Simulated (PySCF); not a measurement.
Members of one family of related compounds. Computed with TDDFT CAM-B3LYP/def2-SVPD, vertical, gas phase, core orbitals frozen in the response (PySCF). Geometries: PBE0-D3(BJ)/def2-SVP; one conformer of each isolated species. Triplets are in the Tamm–Dancoff approximation. 'Strongest' means the level of largest summed f among the lowest 10 singlets; it needn't be the same kind of state in each. Relativistic effects are left out although some hold elements past zinc.

Question: Rank by computed lowest singlet excitation energy, highest first.
A. `S[SiH2][CH2][GeH3]`
B. `N#CC[SiH2][CH2][GeH3]`
C. `CC(=S)[SiH2][CH2][GeH3]`
D. `FC(F)(F)[SiH2][CH2][GeH3]`
E. `[SiH3]S[SiH2][CH2][GeH3]`

Answer: D (8.06 eV), B (7.36 eV), E (6.14 eV), A (5.96 eV), C (2.16 eV).

```
                   SMILES  S1 (eV)  α (au)  f (strongest)  f (S1)  strongest (eV)    S1 mainly
FC(F)(F)[SiH2][CH2][GeH3]     8.06    84.6           0.23   0.040            8.43    H→L (86%)
    N#CC[SiH2][CH2][GeH3]     7.36    95.8           0.15   0.001            8.21  H→L+4 (21%)
 [SiH3]S[SiH2][CH2][GeH3]     6.14   122.3           0.10   0.020            7.65    H→L (44%)
       S[SiH2][CH2][GeH3]     5.96    94.2           0.09   0.014            7.99    H→L (51%)
  CC(=S)[SiH2][CH2][GeH3]     2.16   115.5           0.13   0.000            5.54    H→L (99%)
```

H and L stand for HOMO and LUMO.

Mean S1 by what the SMILES shows (count): single bonds only 6.72 eV (3); a double or triple bond but no aromatic ring 4.76 eV (2).

- `FC(F)(F)[SiH2][CH2][GeH3]`: Löwdin shares by element: HOMO carbon 32% or more, germanium 23%, silicon 15%, hydrogen 12% or more (atoms not listed hold the other 18%); LUMO germanium 28%, silicon 18%, carbon 11% or more, hydrogen 8% or more (atoms not listed hold the other 35%).
- `N#CC[SiH2][CH2][GeH3]`: Löwdin shares by element: HOMO carbon 32% or more, nitrogen 24%, silicon 12% (atoms not listed hold the other 32%); LUMO germanium 28%, silicon 13%, carbon 9% or more, hydrogen 7% or more (atoms not listed hold the other 42%).
- `[SiH3]S[SiH2][CH2][GeH3]`: Löwdin shares by element: HOMO sulfur 70%, silicon 19%; LUMO germanium 26%, sulfur 16%, silicon 12% or more, hydrogen 7% or more (atoms not listed hold the other 39%).
- `S[SiH2][CH2][GeH3]`: Löwdin shares by element: HOMO sulfur 72%, silicon 9%, carbon 6%, hydrogen 6% or more; LUMO sulfur 37%, silicon 17%, hydrogen 12% or more, germanium 8% (atoms not listed hold the other 26%).
- `CC(=S)[SiH2][CH2][GeH3]`: S1 has the pattern of n→π* at C=S.

Without π bonds the low states are Rydberg-like; a valence basis with one diffuse set may place them up to an eV too high.

Timing: 5 timed runs behind this (TDDFT CAM-B3LYP/def2-SVPD; inputs of 12 to 16 atoms) took 99 s to 11 min of wall time each (median 3 min), on one thread of various Arm Neoverse processors. The hosts were shared with other jobs.
